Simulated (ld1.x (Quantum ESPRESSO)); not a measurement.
# neptunium TM: all-electron and pseudo phase curves

neptunium (Np), norm-conserving Troullier–Martins (Kleinman–Bylander form), made with ld1.x (Quantum ESPRESSO) 7.5 (PBE, non-relativistic). Core [Xe] 4f14 5d10, reference 5f4 6s2 6p6 6d1 7s1 7p0 (charge +1). Waves: 6s (bound): rc 2.55 bohr; 6p (bound): rc 2.65 bohr; 6d (bound): rc 3.00 bohr; 5f (bound): rc 1.30 bohr. Local part: all-electron potential smoothed inside 2.95 bohr (lloc = -2). Core correction: Bessel-smoothed model core inside 1.30 bohr.

Occupied shells without a wave of their own: 7s. They enter only through the test configuration that unscreens the potential, and ld1.x also counts them in the model core charge.

The phase is arctan(r·u′/u) with u = r·R(r), unwrapped; energies in Ry, scanned from -5 to 5 Ry. A pole is an energy at which the radial function vanishes at the test radius. The pseudo phase is shifted by a multiple of π to meet the all-electron one at the reference energy, and phase errors are pseudo minus all-electron; the curves can meet again beyond the range given. Levels narrower than the energy grid can be missing from the lists of poles.

| channel | radius (bohr) | reference energy (Ry) | poles, all-electron | poles, pseudo | unbroken range about the reference energy with phases within 0.05 rad | phase error 1 Ry above the reference energy (rad) |
| --- | --- | --- | --- | --- | --- | --- |
| s | 3.23 | -3.13 | -3.05, 2.15 | -3.05, 1.03 | below -1.0 | -0.003 |
| p | 3.23 | -2.09 | -1.92, 3.11 | -1.92, 2.98 | below 0.3 | +0.002 |
| d | 3.23 | -0.67 | -0.01 | -0.01 | below 1.9 | +0.002 |
| f | 3.23 | -1.23 | -1.20, 2.58 | -1.20, 3.51 | below 0.0 | +0.030 |

The potential misses its own reference levels by up to 0.5 eV. ld1.x takes every shell without a wave as core, so the model core holds the 7s electrons as well and exchange and correlation see them twice. This cancels in the reference configuration, but the file is broken for other ones, and its errors say nothing about a proper core correction.

Phases in the f channel:

```tsv
E (Ry)	all-electron	pseudo
-5.00	1.432	1.432
-4.74	1.428	1.428
-4.48	1.424	1.424
-4.22	1.419	1.420
-3.96	1.414	1.415
-3.70	1.409	1.409
-3.44	1.403	1.403
-3.18	1.396	1.396
-2.92	1.387	1.389
-2.66	1.378	1.379
-2.40	1.367	1.368
-2.14	1.353	1.355
-1.88	1.333	1.336
-1.62	1.301	1.305
-1.36	1.172	1.179
-1.10	-1.734	-1.729
-0.84	-1.823	-1.814
-0.58	-1.874	-1.859
-0.32	-1.931	-1.907
-0.06	-2.013	-1.969
0.20	-2.148	-2.061
0.46	-2.416	-2.212
0.72	-3.007	-2.498
0.98	-3.803	-3.054
1.24	-4.238	-3.737
1.50	-4.438	-4.149
1.76	-4.548	-4.357
2.02	-4.617	-4.474
2.28	-4.668	-4.548
2.54	-4.707	-4.600
2.80	-4.742	-4.638
3.06	-4.774	-4.669
3.32	-4.806	-4.695
3.58	-4.842	-4.718
3.84	-4.886	-4.739
4.10	-4.944	-4.758
4.36	-5.034	-4.778
4.62	-5.200	-4.799
4.88	-5.590	-4.822
```

Cost: the calculation behind this took 1.4 s (wall time) on one thread (processor not recorded).
